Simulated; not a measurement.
Exchange energies: the exact (Fock) value of the Kohn-Sham orbitals and density-functional approximations, as 100 (|E| - |E exact|)/|E exact|, negative where the magnitude is too small. Species: Sn3+ [Kr] 4d10 5s1; Cn [Rn] 5f14 6d10 7s2; P3+ [Ne] 3s2; Rg [Rn] 5f14 6d10 7s1. Method: non-relativistic Kohn-Sham, r2SCAN, spin-polarised, spherical densities, point nucleus; meta-GGA in the generalised Kohn-Sham scheme; computed with a radial shooting solver on a logarithmic mesh with Libxc functionals. Every spin shell is full or empty, so the densities are truly spherical. Functionals are evaluated on that one density, not self-consistently.

| functional | Sn3+ | Cn | P3+ | Rg |
|---|---|---|---|---|
| exact (hartree) | -158.092 | -595.326 | -21.6406 | -586.990 |
| LDA | -4.90 | -3.29 | -8.28 | -3.31 |
| PBE | -0.46 | -0.36 | -0.51 | -0.36 |
| PBEsol | -2.30 | -1.60 | -3.59 | -1.60 |
| revPBE | -0.32 | -0.30 | -0.05 | -0.30 |
| PW91 | -0.04 | 0.00 | -0.10 | 0.00 |
| PW86 | -0.22 | -0.53 | +0.61 | -0.52 |
| WC | -0.90 | -0.57 | -1.65 | -0.57 |
| AM05 | -4.56 | -3.15 | -7.18 | -3.16 |
| B86b | -0.04 | -0.06 | +0.13 | -0.06 |
| G96 | +0.32 | +0.44 | +0.09 | +0.44 |
| EV93 | -0.30 | -0.62 | +1.51 | -0.62 |
| TPSS | -0.31 | -0.53 | +0.27 | -0.53 |
| revTPSS | -0.94 | -0.90 | -0.39 | -0.91 |
| r2SCAN | -0.11 | -0.27 | 0.00 | -0.27 |
| Tao-Mo | -0.83 | -0.85 | -0.05 | -0.85 |

Cost: 4 timed runs behind this took 0.18 to 0.59 s of wall time each, on one thread (processor not recorded).
